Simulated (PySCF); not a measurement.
**A survey of $^{19}$F NMR shifts**

PySCF 2.14.0 with density-fitted response routines calculation with σ from GIAO-PBE0/pcSseg-1 and GFN2-xTB structure; fast rotation and ring inversion assumed for equivalent nuclei, no relativistic terms, no solvent model, single conformer.

Shieldings were converted by a linear fit to measured shifts: $^{19}$F: δ = 146.13 − 0.903σ +14.6 on sp3 carbon (rms 6.0 ppm, 223 shifts, 7.0 ppm with the 5 outliers that the fit left out vs CFCl3, solution or neat liquid). Occasional misses reach two or three times the rms, and more in compound classes unlike the fitted ones.

Question: Give the $^{19}$F shifts of `FC(F)[C@H]1CC[SiH2]C1`, `CO/C(F)=C\OC(C)=O`.

Answer: 
```tsv
compound	environment	δ (ppm)
[F:1][CH:2]([F:3])[C@H:4]1[CH2:5][CH2:6][SiH2:7][CH2:8]1	F3: fluorine of a CF2 group	-113.6
[F:1][CH:2]([F:3])[C@H:4]1[CH2:5][CH2:6][SiH2:7][CH2:8]1	F1: fluorine of a CF2 group	-116.1
CO/C(F)=C\OC(C)=O	vinylic fluorine	-124.1
```

Question: Order these by $^{19}$F shift, lowest first.
A. CC(=O)O[C@@H]1CO[C@@H]1F
B. COCOC(=O)/C=C/F
C. CC=C=CC(F)(F)F
D. C[C@@H](F)C(N)=O
E. CC1=C[C@H]1C(F)(F)F

Answer: D (-190.5 ppm, fluorine on an sp3 carbon), A (-126.1 ppm, fluorine on an sp3 carbon), B (-101.5 ppm, vinylic fluorine), E (-69.1 ppm, fluorine of a CF3 group), C (-60.7 ppm, fluorine of a CF3 group).

Time and hardware: 7 timed runs behind this (PBE0/pcSseg-1 NMR shielding; inputs of 12 to 18 atoms) needed 18 to 92 s of wall time each (median 27 s), on one thread of Arm Neoverse V1 or Arm Neoverse V2 (where recorded). Some hosts were shared with other jobs.
